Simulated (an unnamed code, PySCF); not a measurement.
Gas-phase reaction R1 + R2 → P1, each structure at its B3LYP-D3(BJ)/def2-TZVP stationary point, reached from a drawn start; harmonic modes at that level show minima.
P1, CH5O (SMILES C.[OH]) (charge 0, multiplicity 2, Z-matrix in Å and degrees):
```
C
H 1 1.0892
H 1 1.0893 2 109.26
H 1 1.0895 2 109.34 3 120.26
H 1 1.0913 2 108.95 3 -119.88
O 5 2.3470 1 127.42 2 167.37
H 6 0.9762 5 86.38 1 18.30
```
R1: CH4 (SMILES C), charge 0, multiplicity 1.
R2: OH (SMILES [OH]), charge 0, multiplicity 2.

P less R. No zero-point or thermal terms; singlets are restricted closed shells; open shells are unrestricted; no spin–orbit coupling. One arrangement of each flexible species, with no search for the lowest. No counterpoise correction.

Frozen-core correlation throughout. CBS(a, b) extrapolates the correlation energy as X⁻³ and adds the Hartree–Fock energy of set b.

Programs: unnamed code; PySCF for the D3/D4 terms. Each number belongs to the level named beside it.

PBE/def2-TZVPPD gives -50.0 meV for the reaction energy.

**Question.** Where do these levels fall relative to PBE: PBE-D3(BJ)/def2-TZVPPD, r2SCAN/def2-TZVPPD, B3LYP/def2-TZVPPD, wB97M-V/def2-TZVPPD, B2PLYP/def2-TZVPPD, MP2/CBS(aug-cc-pVTZ, aug-cc-pVQZ), MP2/CBS(aug-cc-pVTZ, aug-cc-pVQZ) + ΔCCSD(T)/aug-cc-pVDZ.

**Answer.** PBE-D3(BJ)/def2-TZVPPD -21.7; r2SCAN/def2-TZVPPD 4.1; B3LYP/def2-TZVPPD 42.8; wB97M-V/def2-TZVPPD 17.2; B2PLYP/def2-TZVPPD 37.9; MP2/CBS(aug-cc-pVTZ, aug-cc-pVQZ) 27.4; MP2/CBS(aug-cc-pVTZ, aug-cc-pVQZ) + ΔCCSD(T)/aug-cc-pVDZ 19.2 meV. 6 of 7 lie above PBE; the widest gap is to B3LYP/def2-TZVPPD.
